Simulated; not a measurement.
Q: These are the eigenvalues of the occupied orbitals of an atom or ion with whole-number occupations (eV). All-electron calculation, non-relativistic Kohn-Sham, PBE, spin-polarised, spherical densities, point nucleus. Program: a radial shooting solver on a logarithmic mesh with Libxc functionals.

| orbital | eigenvalue |
|---|---|
| 1s down | -132369.5 |
| 1s up | -132369.5 |
| 2s up | -23732.38 |
| 2s down | -23732.23 |
| 2p up | -23068.38 |
| 2p down | -23068.29 |
| 3s up | -6381.879 |
| 3s down | -6380.281 |
| 3p up | -6047.491 |
| 3p down | -6046.012 |
| 3d up | -5422.467 |
| 3d down | -5421.359 |
| 4s up | -1856.304 |
| 4s down | -1855.685 |
| 4p up | -1694.656 |
| 4p down | -1694.002 |
| 4d up | -1391.409 |
| 4d down | -1390.645 |
| 4f up | -966.0956 |
| 4f down | -964.8973 |
| 5s up | -555.8936 |
| 5s down | -551.5214 |
| 5p up | -487.1804 |
| 5p down | -482.7641 |
| 5d up | -363.2269 |
| 5d down | -358.7727 |
| 5f up | -207.5543 |
| 5f down | -203.3021 |
| 6s up | -198.6178 |
| 6s down | -196.7131 |
| 6p up | -174.0513 |
| 6p down | -172.4543 |

Which element is it, and in what charge state? The configuration may be excited. Open shells, if any, are filled with parallel spins first.

A: Z = 105, dubnium, charge +10: Db10+ in [Rn] 5f9. The list shows which subshells hold electrons but not how many an open one holds; the 1s level, -4864.5 hartree, gives Z - s = 98.6 by -(Z - s)^2/2, which with screening narrows Z to a few neighbours, and the depths of the outer levels then fix element, charge and occupations together.

The run behind this took 0.24 s of wall time on one thread (processor not recorded).
